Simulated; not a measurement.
The numbers below are computed, except where a source is named.
Ionisation of neutral nobelium, [Rn] 5f14 7s2, to No+, [Rn] 5f14 7s1, under several functionals. Dirac Kohn-Sham, spin-unpolarised, spherical densities, finite nucleus; a radial shooting solver on a logarithmic mesh with Libxc functionals.

functional                          E(No) (hartree)  Exc (hartree)  IE (eV)  -e(HOMO) (eV)  <r> HOMO (bohr)  IE error (eV)
PBEsol                                  -36751.2124      -574.7241    6.912          4.166            3.747         +0.286
B86b exchange with PBE correlation      -36761.8514      -585.4604    6.920          4.161            3.761         +0.294
HCTH/407                                -36777.2594      -601.3831    6.834          4.107            3.837         +0.208
OLYP                                    -36770.9132      -594.8198    6.494          3.776            3.838         -0.132
revPBE                                  -36760.3920      -583.9903    6.780          4.060            3.787         +0.154
exchange-only LDA                       -36730.9211      -554.2438    6.240          3.474            3.818         -0.386
BP86                                    -36763.0590      -586.6740    7.083          4.308            3.742         +0.457
BLYP                                    -36761.2038      -584.7878    6.897          4.069            3.757         +0.271

NIST Atomic Spectra Database: 6.626 eV (measured). Closest: OLYP. The Delta-SCF values span 0.84 eV, the total energies 46.34 hartree. The highest occupied level is 7s1/2. Spin polarisation and multiplet splitting are left out, so open shells lie too high by an amount that depends on their filling.

Beside tabulated values, note that spin-unpolarised runs miss the spin-polarisation part of the exchange energy of open shells.

Time and hardware: 16 timed runs behind this took 0.22 to 0.25 s of wall time each (median 0.23 s), on one thread (processor not recorded).
